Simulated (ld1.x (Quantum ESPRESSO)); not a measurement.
# magnesium: TM pseudisation with PW91, scalar-relativistic reference atom.

| Property | Result |
| --- | --- |
| Element | magnesium (Mg) |
| Generator | ld1.x (Quantum ESPRESSO) 7.5 |
| Type | norm-conserving Troullier–Martins (Kleinman–Bylander form) |
| Functional | PW91 |
| Relativity | scalar-relativistic |
| Frozen core | [Ne] |
| Valence charge | 2 |
| Reference configuration | 3s2 3p0 |
| Partial waves | 3p (bound, empty): rc 2.30 bohr; 3d channel at -0.1 Ry: rc 1.56 bohr; 3s (bound): rc 2.75 bohr |
| Local potential | the s channel |
| Core correction | none |

Calculated quality:

| Item | Value |
| --- | --- |
| Cutoffs needed | 6 Ry and 15 Ry (the cutoffs (Ry, on a coarse ladder) from which the occupation-weighted sum of valence levels, in a spherical-Bessel basis at the reference potential, stays within 10 and 1 mRy of its value at 400 Ry) |
| Ghost test | no extra level below or beside the all-electron valence levels (p, d, s, f tested) (spherical-Bessel basis up to 400 Ry, 20 bohr box) |
| Largest excitation error | +98 meV (all-electron minus pseudo) for 3s0 3p1, out of 5 test configurations |

Generation and tests took about 2.4 s on one core of a shared server CPU.
